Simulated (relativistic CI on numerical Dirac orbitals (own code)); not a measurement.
Slater and spin-orbit integrals, Fr XLIX

Computed by Dirac-Coulomb-Breit CI, orbitals from a KLI potential per configuration, model QED, unscaled Slater integrals (own radial code, finite nucleus).

Slater integrals F^k, G^k are unscaled and averaged over j, outside the closed core [Ar] 3d10; ζ comes from projecting the Hamiltonian with its Breit term on Σ l·s of the shell.

- 4s2 4p6 4d3: F^2(4d,4d) = 300650, F^4(4d,4d) = 204940, ζ(4d) = 142310 cm⁻¹; <r>(4d) = 0.332, <r^2>(4d) = 0.1261 (bohr units).
- 4s2 4p6 4d2 4f: F^2(4d,4d) = 300460, F^4(4d,4d) = 204810, ζ(4d) = 142150, F^2(4d,4f) = 303940, F^4(4d,4f) = 197150, G^1(4d,4f) = 297100, G^3(4d,4f) = 209610, G^5(4d,4f) = 155490, ζ(4f) = 28503 cm⁻¹; <r>(4d) = 0.3322, <r^2>(4d) = 0.1263, <r>(4f) = 0.3057, <r^2>(4f) = 0.1054 (bohr units).
- 4s2 4p5 4d4: ζ(4p) = 1.158e+06, F^2(4d,4d) = 300580, F^4(4d,4d) = 204890, F^2(4p,4d) = 300160, G^1(4p,4d) = 369630, G^3(4p,4d) = 237350, ζ(4d) = 141860 cm⁻¹; <r>(4p) = 0.3326, <r^2>(4p) = 0.1256, <r>(4d) = 0.332, <r^2>(4d) = 0.1262 (bohr units).

Problem. Give the Racah parameters of the d shell in 4s2 4p6 4d3.

Solution. B = F²/49 − 5F⁴/441 = 3812 cm⁻¹ and C = 35F⁴/441 = 16265 cm⁻¹.

Averages of the first 10 configurations, taken without configuration mixing, which lowers the lowest level and can move excited configurations by several eV; other configurations of the list can lie among them:

```json
{"Configuration": "4s2 4p6 4d3", "Parity": "even", "States": "120", "Average energy above the lowest level (eV)": "82.7"}
{"Configuration": "4s2 4p6 4d2 4f", "Parity": "odd", "States": "630", "Average energy above the lowest level (eV)": "361.3"}
{"Configuration": "4s2 4p5 4d4", "Parity": "odd", "States": "1260", "Average energy above the lowest level (eV)": "399.0"}
{"Configuration": "4s 4p6 4d4", "Parity": "even", "States": "420", "Average energy above the lowest level (eV)": "694.3"}
{"Configuration": "4s 4p6 4d3 4f", "Parity": "odd", "States": "3360", "Average energy above the lowest level (eV)": "970.1"}
{"Configuration": "4s2 4p6 4d2 5s", "Parity": "even", "States": "90", "Average energy above the lowest level (eV)": "861.4"}
{"Configuration": "4s2 4p6 4d 4f 5s", "Parity": "odd", "States": "280", "Average energy above the lowest level (eV)": "1139.2"}
{"Configuration": "4s2 4p6 4d2 5p", "Parity": "odd", "States": "270", "Average energy above the lowest level (eV)": "989.9"}
{"Configuration": "4s2 4p6 4d2 5d", "Parity": "even", "States": "450", "Average energy above the lowest level (eV)": "1135.7"}
{"Configuration": "4s2 4p5 4d3 5s", "Parity": "odd", "States": "1440", "Average energy above the lowest level (eV)": "1175.4"}
```

Timing: the calculation behind this needed 1.2 s of wall time on one thread of Intel Xeon 6975P-C (Granite Rapids). The host was shared with other jobs.
